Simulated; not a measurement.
Results of a calculation; reference values are marked as such.
Er I, 68 electrons, occupied as [Kr] 4d10 4f12 5s2 5p5.75 6s2 6p0.25 (fractional occupations, a model configuration).

Level of theory: scalar-relativistic Kohn-Sham, XLYP, spin-unpolarised, spherical densities, point nucleus (a radial shooting solver on a logarithmic mesh with Libxc functionals).

Energy parts (eV):
| part | energy |
|---|---|
| total | -356138.01 |
| kinetic | 386185.73 |
| electron-nucleus | -873948.69 |
| Hartree | 139223.56 |
| exchange-correlation | -7598.61 |

Orbitals (lengths in bohr, moments of r in powers of bohr; r(90%) holds 90 % of the orbital's charge):
orbital  occ.  eigenvalue (eV)      <r^4>  r(90%)   <1/r>
1s          2        -57389.14  8.635e-07  0.0369   77.59
2s          2        -9642.308  0.0001342   0.134   18.06
2p          6        -8527.902  0.0001021   0.125   16.68
3s          2        -2161.290   0.005073   0.330   6.659
3p          6        -1822.392   0.005360   0.336   6.220
3d         10        -1398.413   0.004206   0.317   5.896
4s          2        -427.2539     0.1237   0.730   2.812
4p          6        -315.8310     0.1640   0.784   2.572
4d         10        -166.6772     0.2567   0.878   2.270
5s          2         -53.2460      4.672    1.81   1.060
5p       5.75         -27.6466      10.32    2.21  0.8754
4f         12          -4.4896      3.510    1.45   1.646
6s          2          -4.2423      478.6    5.77  0.3255
5d          0          -1.5630      461.4    5.51  0.4292
6p       0.25          -1.3096       2879    9.07  0.2151

The highest occupied level is 6p at -1.310 eV. The configuration is held as typed, so some empty levels lie below it. The density falls to 0.001 e/bohr^3 at r = 5.15 bohr.

Time and hardware: the run behind this took 0.19 s of wall time on one thread of Arm Neoverse V2. The host was shared with other jobs.
